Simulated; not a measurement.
Reactions of `CO[Si](O)(O)O[SiH3]`.

Program: an electronic-structure code. Geometries: PBE0-D4/def2-TZVP. ΔE: electronic, gas phase. CCSD(T)/CBS adds triple-zeta CCSD(T) − MP2 to the extrapolated MP2 energy (def2 sets, frozen cores). This one scheme is used for every species. Elements past krypton have def2 core potentials. For Sn outer-core shells are correlated without core-valence functions, which leaves a few kJ/mol of doubt a bond. Each species was taken in one conformer, which may not be the lowest.

Order these by ΔE at CCSD(T)/CBS, lowest first. (Estimate.)
A. `CO[Si](O)(O)O[SiH3]` + `[OH][SnH3]` → `[SiH3][O][SnH3]` + `CO[Si](O)(O)O`
B. `CO[Si](O)(O)O[SiH3]` + ethylene → `C=C[Si](O)(O)O[SiH3]` + CH₃OH
C. `CO[Si](O)(O)O[SiH3]` → `CO[Si](O)(O)O` + `[SiH2]`
D. `CO[Si](O)(O)O[SiH3]` + H₂ → `CO[SiH](O)O[SiH3]` + H₂O
E. `CO[Si](O)(O)O[SiH3]` + H–F → `O[Si](O)(F)O[SiH3]` + CH₃OH

E (-37.5 kJ/mol), A (+5.2 kJ/mol), D (+98.5 kJ/mol), B (+113.9 kJ/mol), C (+347.3 kJ/mol).

Largest T1 diagnostic: 0.014, for `[SiH2]`.

Wall-clock times of runs on species here: PBE0-D4/def2-TZVP vibrational analysis (10 runs), 0.15 s to 3.5 min each. They ran on 2 to 4 threads of various AMD EPYC and Arm Neoverse processors (where recorded). Some shared hosts; development build.
